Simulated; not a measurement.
All-electron atom: Ds in [Rn] 5f14 6d9 7s1 (a chosen configuration; the ground configuration is not known). Calculated with a radial shooting solver on a logarithmic mesh with Libxc functionals: Dirac Kohn-Sham, PBE, spin-unpolarised, spherical densities, point nucleus; open shells are shared between the two j in proportion to 2j + 1.

Unscreened Slater integrals over Kohn-Sham orbitals (hartree). Large and small components are both included.

F0(6d5/2,6d5/2): 0.44902
F2(6d5/2,6d5/2): 0.23052
F4(6d5/2,6d5/2): 0.15142
F0(6d5/2,6d3/2): 0.47013
F2(6d5/2,6d3/2): 0.24162
G2(6d5/2,6d3/2): 0.24016
G4(6d5/2,6d3/2): 0.15842
F0(6d5/2,7s1/2): 0.37988
G2(6d5/2,7s1/2): 0.14778
F0(6d5/2,6p3/2): 0.53232
F2(6d5/2,6p3/2): 0.25162
G1(6d5/2,6p3/2): 0.28251
G3(6d5/2,6p3/2): 0.17609
F0(6d3/2,6d3/2): 0.49442
F2(6d3/2,6d3/2): 0.25699
F0(6d3/2,7s1/2): 0.39120
G2(6d3/2,7s1/2): 0.13276
F0(6d3/2,6p3/2): 0.56853
F2(6d3/2,6p3/2): 0.28244
G1(6d3/2,6p3/2): 0.33563
G3(6d3/2,6p3/2): 0.20905
F0(7s1/2,7s1/2): 0.34256
F0(7s1/2,6p3/2): 0.41955
G1(7s1/2,6p3/2): 0.058796
F0(6p3/2,6p3/2): 0.69264
F2(6p3/2,6p3/2): 0.37867

The calculation behind this took 0.31 s (wall time) on one thread of Arm Neoverse N1. The host was shared with other jobs, which can slow a run.
